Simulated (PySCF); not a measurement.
In(H)2(F)(NH3) (FH5InN), SMILES N.[F][InH2] (of its parts, which are bonded in the computed structure), neutral, multiplicity 1. Geometry optimised at B3LYP-D3(BJ)/def2-SVP. The def2 effective core potentials stand for the cores of In; spin–orbit coupling is left out.

These are B3LYP-D3(BJ)/def2-SVP (PySCF 2.14.0) values and carry that method's errors.

Harmonic wavenumbers (cm⁻¹): 153, 217, 290, 293, 407, 521, 563, 567, 584, 638, 1126, 1601, 1645, 1784, 1789, 3398, 3549, 3603. Rotational constants (GHz): 7.125, 5.115, 3.225; symmetry number 1.

Task: Work out the zero-point energy and the ideal-gas rigid-rotor harmonic-oscillator thermochemistry at 298.15 K and 1 atm.

Result: ZPE = ½ Σ hcν = ½ × 22729 cm⁻¹ = 135.95 kJ/mol. H − E(el) = 154.39 kJ/mol. Entropy in J/(mol K): translation 171.47, rotation 106.35, vibration 46.27, total 324.09. G − E(el) = 57.76 kJ/mol. Cp = 93.48 J/(mol K).
